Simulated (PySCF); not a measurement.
**Checking a proposed structure**

A compound C₆H₁₀OSi₂ gives the data below (simulated from a calculation) and was assigned the structure `C#C[Si@@H](C=C)C(=C)O[SiH3]`.

¹³C{¹H} NMR (computed): δ 239.3 (C), 85.3 (CH), 84.7 (C), 59.3 (CH), 3.0 (CH), -7.6 (CH3).

¹H NMR (500 MHz, computed): δ 5.25 (m, 1H), 5.05 (m, 1H), 4.73 (m, 1H), 4.34 (m, 1H), 4.26 (m, 1H), 2.15 (d, 1H), 1.42 (m, 1H), 0.33 (m, 3H).

Computational details: geometry from GFN2-xTB, σ from GIAO-PBE0/pcSseg-1, in PySCF 2.14 (no solvent model, a single conformation, no relativistic terms, one averaged value for each set of equivalent atoms).

Referencing at the same level of theory: ¹H (σ = 31.72 ppm) and ¹³C (σ = 186.93 ppm) against TMS.

Question: Compare with the shifts computed for the proposed structure, pairing carbons in order of shift.

Answer: Numbering as in the mapped SMILES `[CH:1]#[C:2][Si@@H:3]([CH:4]=[CH2:5])[C:6](=[CH2:7])[O:8][SiH3:9]`; H(Xn) means a hydrogen on atom n.

```csv
atom,computed for proposal,given list,difference
C6,168.5,239.3,-70.8
C5,145.0,85.3,+59.7
C4,140.2,84.7,+55.5
C7,108.6,59.3,+49.3
C1,103.9,3.0,+100.9
C2,87.8,-7.6,+95.4
```

The rms difference is 74.6 ppm and the largest +100.9 ppm at C1 (terminal alkyne carbon). The carbon types in order of shift don't match either: C, CH2, CH, CH2, CH, C for the proposal against C, CH, C, CH, CH, CH3 in the data. The proposal doesn't fit.

Question: Which isomer fits?

Answer: `C#C[C@@H]1C(=O)[SiH2][C@@H]1[SiH2]C`.

Carbon types of the structure: 2 × C, 3 × CH, 1 × CH3, leaving 4 H on heteroatoms. δC 239.3: carbonyl carbon. δC 85.3: terminal alkyne carbon; the triple bond shields along its axis, which puts it between sp3 and sp2 carbons. δC 84.7: alkyne carbon; the triple bond shields along its axis, which puts it between sp3 and sp2 carbons. δC 59.3: sp3 CH α to a carbonyl; α to the electron-withdrawing carbonyl group.

Other isomers checked: C=CCC1=CC(=O)[SiH2][SiH2]1 (rms 82.5 ppm); C=C[SiH2]C1=CC(=O)[SiH2]C1 (rms 82.8 ppm).

This is the structure that produced the data.

Shifts are as computed. Against solution values, carbons near 30 ppm lie about +3 ppm off and those near 130 ppm about +5 ppm. Of 1211 compounds with measured shifts, 218 miss one by over three times the rms of a fit or turn the order of signals round; such compounds aren't used in these exercises. No couplings were computed; multiplicities are counted from neighbouring protons, with m where these are inequivalent, close in shift, in a saturated or five-membered ring or joined by F or P, and br s for small geminal =CH2 splittings.

Timing: 4 timed runs behind this (PBE0/pcSseg-1 NMR shielding; inputs of 19 atoms) took 43 s to 3.2 min of wall time each, on one thread of various Arm Neoverse and Intel Xeon processors. The hosts were shared, so the times are rough.
